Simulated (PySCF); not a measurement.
## Electron correlation in Ac⁷⁹⁺ (actinium, charge +79)

Starting occupation: [Ne]. All numbers are calculated (PySCF 2.14, X2C-1e with screened-nucleus spin-orbit coupling, Gaussian nucleus, in an uncontracted even-tempered set (16 s from 18 bohr⁻², ratio 2.6; 14 p from 23 bohr⁻², ratio 2.6; 6 d from 24 bohr⁻², ratio 2.8; 3 f from 490 bohr⁻², ratio 2.8)). Frozen: 1s2; 8 electrons correlated; the 50 highest virtual spinors left out.

MP2 pair energies summed by pair of shells (mhartree):

| pair | energy | share (%) |
| --- | --- | --- |
| 2p1/2-2p3/2 | -112.26 | 32.4 |
| 2p3/2-2p3/2 | -103.56 | 29.9 |
| 2p3/2-2s1/2 | -55.54 | 16.0 |
| 2p1/2-2s1/2 | -32.28 | 9.3 |
| 2p1/2-2p1/2 | -27.06 | 7.8 |
| 2s1/2-2s1/2 | -15.43 | 4.5 |

Total MP2 correlation energy: -346.13 mhartree.

The virtual space was cut to 52 spinors, which keep -285.14 of the -346.13 mhartree of MP2 correlation.

```csv
level,correlation energy (mhartree)
CCSD,-285.81
(T),-0.01
CCSD(T),-285.82
```

Diagnostics: T1 = 1.3e-05, largest double amplitude 0.002.

**Question.** Is a single reference adequate?

**Answer.** Yes: T1 lies below 0.03 and no double amplitude reaches 0.07.

The coupled-cluster values are those of the cut space; adding the MP2 remainder, -60.99 mhartree, estimates the full space.

At this charge the one-electron X2C treatment keeps the bare 1/r₁₂, with no two-electron picture change or Breit term. The effect here is smaller than on the frozen 1s shell.
